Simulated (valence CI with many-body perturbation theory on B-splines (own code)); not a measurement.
# Which ion has this spectrum?

A relativistic CI+MBPT calculation for an atom or ion with 13 electrons gives these levels (× 10³ cm⁻¹):

```tsv
J	Parity	E	g
1/2	odd	0.00	0.62
1/2	even	2521.8	1.99
3/2	odd	18869	1.30
3/2	even	20951	1.57
5/2	even	21198	1.30
3/2	even	21373	0.96
1/2	even	21592	1.30
3/2	even	22004	0.84
3/2	odd	23640	0.58
5/2	odd	23907	0.98
3/2	odd	23947	1.17
1/2	odd	24300	0.41
3/2	odd	24503	1.25
5/2	even	25377	1.17
```

The energies are calculated, and their last digits are not significant.

**Question.** Which is it?
A. Bh94+
B. Sg93+
C. Rf91+
D. Mt96+

**Answer.** A. Bh94+, ground level (3s^2 3p1/2) J=1/2.

The calculation behind this took 82 s (wall time) on one thread of Arm Neoverse V1. The host was shared with other jobs.
